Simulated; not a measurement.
Values are calculated unless marked as measured or tabulated.
Q: Neutral einsteinium: order these configurations by energy. Level of theory: Dirac Kohn-Sham, BLYP, spin-unpolarised, spherical densities, finite nucleus; Fermi nuclear charge, rms radius of each element as measured or else 0.836 A^(1/3) + 0.57 fm (a radial shooting solver on a logarithmic mesh with Libxc functionals). Sub-shells are occupied by j as written (lower j first in brackets). [Rn] 5f(5/2: 6, 7/2: 4) 6d(3/2: 1, 5/2: 0) 7s2; [Rn] 5f(5/2: 6, 7/2: 4) 7s2 7p(1/2: 1, 3/2: 0); [Rn] 5f(5/2: 6, 7/2: 5) 6d(3/2: 1, 5/2: 0) 7s1; [Rn] 5f(5/2: 6, 7/2: 5) 7s1 7p(1/2: 1, 3/2: 0); [Rn] 5f(5/2: 6, 7/2: 5) 7s2.

A: From the lowest, in eV above it: [Rn] 5f(5/2: 6, 7/2: 5) 7s2 0.000; [Rn] 5f(5/2: 6, 7/2: 5) 7s1 7p(1/2: 1, 3/2: 0) 2.826; [Rn] 5f(5/2: 6, 7/2: 5) 6d(3/2: 1, 5/2: 0) 7s1 3.146; [Rn] 5f(5/2: 6, 7/2: 4) 6d(3/2: 1, 5/2: 0) 7s2 3.973; [Rn] 5f(5/2: 6, 7/2: 4) 7s2 7p(1/2: 1, 3/2: 0) 4.689.

Cost: 5 timed runs behind this took 0.21 to 3.2 s of wall time each (median 0.22 s), on one thread (processor not recorded).
